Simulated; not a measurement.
Born–Oppenheimer molecular dynamics of BBrCl2H2 (6 atoms, charge 0, multiplicity 1). It starts at the highest image of a converged band, a first-order saddle point between two minima.

Level of theory: RKS PBE/def2-SVP.

* ensemble: NVE (velocity Verlet)
* time step: 0.5 fs
* steps asked: 200
* starting velocities drawn for: 100 K
* seed: 10731

Frames 0.5 fs apart, positions in Å.

Velocities at 60.0 fs (Å/ps):

```
B 14.97 -10.81 2.43
Br -0.47 -2.24 1.08
Cl -0.03 5.27 2.85
Cl 0.65 3.25 -5.88
H -83.25 1.14 -5.39
H -62.06 -6.99 0.58
```

```xyz
6
Properties=species:S:1:pos:R:3 time_fs=60.0 energy_less_start_eV=-0.886 T=1814
B 0.709 -0.301 0.168
Br 1.020 1.509 -0.490
Cl 0.384 -1.486 -0.991
Cl 0.208 -0.568 1.774
H -2.874 0.556 -0.294
H -2.808 -0.165 -0.060
6
Properties=species:S:1:pos:R:3 time_fs=60.5 energy_less_start_eV=-0.861 T=1766
B 0.717 -0.307 0.169
Br 1.019 1.508 -0.489
Cl 0.384 -1.483 -0.989
Cl 0.208 -0.567 1.771
H -2.915 0.557 -0.297
H -2.839 -0.169 -0.059
6
Properties=species:S:1:pos:R:3 time_fs=61.0 energy_less_start_eV=-0.835 T=1716
B 0.724 -0.311 0.170
Br 1.019 1.507 -0.489
Cl 0.384 -1.480 -0.988
Cl 0.208 -0.565 1.768
H -2.957 0.558 -0.300
H -2.870 -0.173 -0.059
6
Properties=species:S:1:pos:R:3 time_fs=61.5 energy_less_start_eV=-0.809 T=1665
B 0.731 -0.316 0.171
Br 1.019 1.505 -0.488
Cl 0.384 -1.478 -0.987
Cl 0.209 -0.563 1.766
H -2.999 0.559 -0.303
H -2.901 -0.176 -0.059
6
Properties=species:S:1:pos:R:3 time_fs=62.0 energy_less_start_eV=-0.783 T=1615
B 0.738 -0.319 0.172
Br 1.019 1.504 -0.488
Cl 0.384 -1.476 -0.986
Cl 0.209 -0.562 1.763
H -3.040 0.558 -0.305
H -2.932 -0.178 -0.059
6
Properties=species:S:1:pos:R:3 time_fs=62.5 energy_less_start_eV=-0.760 T=1570
B 0.745 -0.323 0.173
Br 1.019 1.503 -0.487
Cl 0.384 -1.474 -0.985
Cl 0.209 -0.560 1.761
H -3.081 0.556 -0.307
H -2.963 -0.180 -0.059
6
Properties=species:S:1:pos:R:3 time_fs=63.0 energy_less_start_eV=-0.739 T=1530
B 0.752 -0.325 0.173
Br 1.018 1.502 -0.486
Cl 0.384 -1.472 -0.984
Cl 0.210 -0.559 1.758
H -3.122 0.553 -0.308
H -2.995 -0.180 -0.060
6
Properties=species:S:1:pos:R:3 time_fs=63.5 energy_less_start_eV=-0.721 T=1496
B 0.758 -0.327 0.174
Br 1.018 1.501 -0.486
Cl 0.384 -1.470 -0.983
Cl 0.210 -0.557 1.756
H -3.163 0.549 -0.310
H -3.027 -0.179 -0.061
6
Properties=species:S:1:pos:R:3 time_fs=64.0 energy_less_start_eV=-0.706 T=1465
B 0.765 -0.329 0.174
Br 1.018 1.500 -0.485
Cl 0.384 -1.468 -0.983
Cl 0.210 -0.555 1.754
H -3.204 0.544 -0.310
H -3.059 -0.177 -0.063
6
Properties=species:S:1:pos:R:3 time_fs=64.5 energy_less_start_eV=-0.691 T=1437
B 0.771 -0.330 0.175
Br 1.018 1.498 -0.485
Cl 0.384 -1.467 -0.982
Cl 0.211 -0.554 1.752
H -3.244 0.539 -0.311
H -3.091 -0.174 -0.065
6
Properties=species:S:1:pos:R:3 time_fs=65.0 energy_less_start_eV=-0.678 T=1411
B 0.777 -0.330 0.175
Br 1.018 1.497 -0.484
Cl 0.384 -1.465 -0.982
Cl 0.211 -0.552 1.751
H -3.285 0.533 -0.312
H -3.123 -0.171 -0.067
6
Properties=species:S:1:pos:R:3 time_fs=65.5 energy_less_start_eV=-0.665 T=1386
B 0.783 -0.330 0.175
Br 1.018 1.496 -0.483
Cl 0.384 -1.464 -0.982
Cl 0.212 -0.551 1.749
H -3.325 0.528 -0.312
H -3.154 -0.169 -0.068
```

Of the whole run (100 fs, mean temperature of the second half 1732 K): The conserved energy stayed within 0.05 meV per atom of its start (net change -0.013 meV per atom), so the integration is sound. The system heated up, since it started high on the potential surface and ran downhill. A run of 0.1 ps of so small a system gives no equilibrium averages. The orbitals stay closed-shell, which can raise the energy where a bond breaks towards radicals; this wasn't checked here.

Run time: 4.4 min on 2 threads of Arm Neoverse V1 (shared host), peak memory 0.13 GiB.
